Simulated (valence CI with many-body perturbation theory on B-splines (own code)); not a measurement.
Results of a calculation; reference values are marked as such.
# Db2+: what the settings do

Method: configuration interaction combined with many-body perturbation theory (CI+MBPT): three valence electrons over a frozen Dirac-Fock core [Rn] 5f14, radial functions for each j: 6 s, 6 p, 5 d, 5 f, 1 g, with the one-electron correlation potential Σ1, the two-electron term Σ2, the three-electron term Σ3, Breit, model QED; selected CI, second order for the rest, scaled by the run's own slope (own B-spline code, finite nucleus).

No measured levels were compared; by estimate terms of the open shell hold to 2 to 4 % of their energy, and close levels can change places; different configurations can be misplaced against each other by 1,000 to 8,000 cm⁻¹. Only levels of the ground parity were solved; by the run's estimate the other parity begins above the list, which can be wrong where configurations are misplaced.

The reference run has the lowest level 6d 7s2 2D_3/2 and an ionisation energy of 24.6211 eV. Its largest variational space holds 5049 state functions.

Names give the largest LS component (configuration and term), which can be under half, so a name can repeat, a term be missing and a line seem to break the LS rules; names also repeat where a configuration has a term twice. Letters in brackets count levels of one name in rising energy.

Changed runs:
A. highest l in the core sums 6 → 5
B. correlating orbitals by l 3 3 3 3 1 → 1 2 4 3 3
C. scale of Σ1 1 → 1.1
D. scale of Σ1 1 → 0 (bad on purpose)

Excitation energies of the reference run in cm⁻¹, and shifts in cm⁻¹:

| Level | Reference | A | B | C | D |
| --- | --- | --- | --- | --- | --- |
| 6d2 7s 4F_3/2 | 4119 | +6.4 | +2.0 | +34 | +222 |
| 6d2 7s 4F_5/2 | 4212 | -187 | -24 | -24 | +438 |
| 6d 7s2 2D_5/2 | 10727 | +164 | +10 | +221 | -1920 |
| 6d2 7s 4F_7/2 | 11291 | -113 | -9.2 | +123 | -840 |
| 6d2 7s 4P_1/2 | 13964 | -267 | -64 | -8.6 | +385 |
| 6d3 4F_3/2 [a] | 14879 | -735 | -126 | -182 | +1970 |
| 6d2 7s 4F_9/2 | 16467 | -78 | -29 | +197 | -1663 |
| 6d2 7s 2F_5/2 | 18647 | -63 | -26 | +137 | -982 |
| 6d2 7s 4P_3/2 | 18653 | -144 | -34 | +126 | -879 |
| 6d2 7s 2P_1/2 | 19037 | -424 | -87 | +44 | -58 |
| 6d3 4F_3/2 [b] | 19820 | -571 | -100 | -17 | +797 |
| 6d2 7s 4P_5/2 | 20528 |  | -44 | +135 | -1075 |
| Ionisation energy (eV) | 24.6211 | +0.0209 | -0.0008 | +0.0970 | -0.8947 |

A blank means that the level has no clear partner in that run.

Timing: 5 timed runs behind this needed 75 to 96 s of wall time each (median 87 s), on one thread of Arm Neoverse V2. The hosts were shared with other jobs.
